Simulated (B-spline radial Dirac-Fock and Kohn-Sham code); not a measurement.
**Binding energies of Fm⁹⁴⁺**

System: the Fm⁹⁴⁺ ion, [He] 2s2 2p2; nuclear rms radius 5.8852 fm (A = 257).

Input file task.json (cfg lists n, l and occupation; rrms is the nuclear radius in fm):

```json
{"items": [{
  "Z": 100,
  "q": 94,
  "cfg": [[1, 0, 2], [2, 0, 2], [2, 1, 2]],
  "A": 257,
  "rrms": 5.8852,
  "do": ["binding"]
}]}
```

Command: `python xray_run.py task.json out`

Model: Dirac-Fock ΔSCF + Breit + QED. Program: a radial finite-basis atomic code. No correlation. Energies are counted from the vacuum level.

All terms are in eV, carry their sign (relaxation lowers the binding energy) and add up to the binding energy; ⟨r⟩ is the mean radius of the orbital in the initial state.

| subshell | −ε (Koopmans) | relaxation | Breit | QED | binding energy | ⟨r⟩ (bohr) |
| --- | --- | --- | --- | --- | --- | --- |
| 1s | 156029.2 | -15.79 | -529.76 | -350.55 | 155133.1 | 0.012 |
| 2s | 39117.4 | -1.51 | -65.22 | -65.59 | 38985.1 | 0.048 |
| 2p | 34500.4 | -1.56 | -60.64 | -10.68 | 34427.6 | 0.049 |

For the deepest level, K (1s), the Breit terms make up -0.341 % of the binding energy, QED -0.226 % and orbital relaxation -0.010 %.

Going to the tabulated ground configuration of the next ion removes an electron from L2,3 (2p), computed at 34427.6 eV. NIST lists 38400 ± 400 eV as the ionisation energy of this species (theoretical), +3972.44 eV from the computed value. Where a p, d or f shell is open in either ion the computed value averages over both j values and all terms, while the table refers to the lowest levels; that difference holds spin-orbit splitting (largest in heavy or highly charged ions), term energies where several electrons share open shells, and correlation, and it can reach 10 % or more.
